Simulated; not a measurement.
Neutral rutherfordium, 104 electrons, occupied as [Rn] 5f14 6d2 7s2 (the NIST ground configuration). Calculated with a radial shooting solver on a logarithmic mesh with Libxc functionals: scalar-relativistic Kohn-Sham, LDA (Slater exchange, VWN5 correlation), spin-polarised, spherical densities, finite nucleus; open shells are filled with parallel spins first (spin-orbit coupling, left out, can overturn this in heavy ions); Fermi nuclear charge, rms radius 5.95 fm (estimated from 0.836 A^(1/3) + 0.57 fm); hard spherical wall at 6 bohr. Some entries of the table are withheld. Estimate them.

orbital  occ.  eigenvalue (Ry)  <r> (bohr)
1s down     1        -11578.27     0.01125
1s up       1        -11578.27     0.01125
2s up       1        -2275.204     0.04715
2s down     1        -2275.202     0.04715
2p up       3        -1793.736     0.04577
2p down     3        -1793.735     0.04577
3s up       1        -596.0814      0.1222
3s down     1        -596.0809      0.1222
3p up       3        -465.9771      0.1295
3p down     3        -465.9766      0.1295
3d up       5        -373.9185      0.1187
3d down     5        -373.9174      0.1187
4s up       1        -162.2535      0.2617
4s down     1        -162.2521      0.2617
4p up       3        -119.9865      0.2878
4p down     3        -119.9852      0.2878
4d up       5        -84.92462      0.2971
4d down     5        -84.92304      0.2971
4f up       7        -50.36966      0.2851
4f down     7        -50.36827      0.2851
5s up       1        -38.34593      0.5249
5s down     1        -38.34307      0.5249
5p up       3        -24.56421      0.5995
5p down     3        -24.56173      0.5995
5d up       5        -12.29516      0.6881
5d down     5        -12.29223      0.6879
6s up       1         -5.54417       1.143
6s down     1         -5.52159       1.140
6p up       3         -2.34406       1.468
6p down     3         -2.29844       1.461
5f up       7         -1.14307      0.9465
5f down     7         -1.12972      0.9416
7s up       1         -0.34333       2.985
7s down     1         -0.27667       3.012
6d up       2         -0.06614       2.503
6d down     0          0.00271       2.520
7p up       0              (1)         (2)
7p down     0              (3)         (4)
6f up       0          0.86499         (5)
7d up       0          0.91132       3.551
6f down     0          0.91195         (6)
7d down     0          0.95095       3.545

Answer. 
(1) 7p up eigenvalue (Ry): 0.15765
(2) 7p up <r> (bohr): 3.519
(3) 7p down eigenvalue (Ry): 0.20809
(4) 7p down <r> (bohr): 3.547
(5) 6f up <r> (bohr): 3.779
(6) 6f down <r> (bohr): 3.811

The calculation behind this took 0.39 s (wall time) on one thread (processor not recorded).
